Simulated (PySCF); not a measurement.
Species: C5H5Cl2O2 (doublet state).
SMILES with atom numbers: `[CH2:1][CH2:2][C:3]([O:4][CH:5]=[O:6])=[C:7]([Cl:8])[Cl:9]` (hydrogens: H10, H11 on C1; H12, H13 on C2; H14 on C5)

Geometry (GFN2-xTB, Å), atoms numbered from 1 in this order:
```
atom  x, y, z in Å
C1     1.868    0.448    0.196
C2     0.676   -0.010    0.935
C3    -0.268   -0.437   -0.168
O4    -0.957    0.547   -0.869
C5    -1.695    1.454   -0.230
O6    -1.885    1.543    0.943
C7    -0.364   -1.689   -0.640
Cl8   -1.352   -2.084   -1.993
Cl9    0.491   -3.003    0.045
H10    2.579   -0.270   -0.162
H11    1.920    1.452   -0.181
H12    0.218    0.786    1.521
H13    0.889   -0.866    1.573
H14   -2.120    2.129   -0.991
```

The hyperfine couplings belong to this conformer and change with its torsions.

Method used: UKS B3LYP, pcH-1 on C Cl H O, non-relativistic, mean-field spin-orbit, GIAO (PySCF 2.14.0). Isolated species at its GFN2-xTB geometry (one conformer only). A GFN2-xTB geometry isn't a minimum of the functional, and hyperfine couplings can be far from their values at a DFT geometry. The SCF solution wasn't tested for stability.

(1) The isotropic 13C couplings are +95.3, +81.2, -24.5, +12.1, -1.2 MHz. Assign them to C1; C2; C3; C5; C7.

(2) Match the computed a_iso(1H) values -61.0, +29.9, 0.0 MHz (means over equivalent nuclei) with the sites H10/H11; H12/H13; H14.

Results:

(1) 
| site | a_iso (MHz) | ρ(0) (bohr⁻³) | position | distance from C1 (Å) | spin population | largest \|T\| (MHz) |
| --- | --- | --- | --- | --- | --- | --- |
| C1 | +95.3 | +0.0849 | largest spin population | 0.00 | +1.05 | 160.0 |
| C2 | -24.5 | -0.0218 | 1 bond from C1 | 1.48 | -0.07 | 2.3 |
| C3 | +81.2 | +0.0722 | 2 bonds from C1 | 2.34 | -0.01 | 14.3 |
| C5 | -1.2 | -0.0011 | 4 bonds from C1 | 3.73 | 0.00 | 0.9 |
| C7 | +12.1 | +0.0107 | 3 bonds from C1 | 3.20 | +0.08 | 16.2 |

(2) 
```csv
site,a_iso (MHz),ρ(0) (bohr⁻³),position,distance from C1 (Å),bound to,spin population there,largest |T| (MHz)
H10/H11,-61.0,-0.0137,"α, 1 bond from C1",1.07,C1,+1.05,39.0
H12/H13,+29.9,+0.0067,"β, 2 bonds from C1",2.14,C2,-0.07,9.2
H14,0.0,0.0000,5 bonds from C1,4.49,C5,0.00,1.5
```

ρ(0) is the spin density at the nucleus and T the dipolar tensor; a_iso includes a spin–orbit part; entries for several nuclei are means. Largest spin populations (Mulliken): C1 (+1.05), C7 (+0.08) and C2 (-0.07). C1 is the only atom above +0.15. The positive populations add up to 1.17 and the negative ones to -0.17, together 2S = 1. The angles at C1 add up to 358.5°, so it is nearly planar; its axial dipolar tensor and the negative couplings of its protons fit spin in a p orbital normal to that plane.

Nuclei that the bonding pattern makes equivalent are averaged, as if the motion that swaps them (rotation, inversion, ring flip) were fast. The 1H value of +29.9 MHz is a mean of couplings from 24.7 to 35.0 MHz in this one geometry, not an average over conformers.

Time and hardware: the PySCF run behind this (14 atoms in its input) took 1.7 min of wall time on one thread of Arm Neoverse V2, with a peak memory of 1.1 GiB. The host was shared with other jobs, which can slow a run.
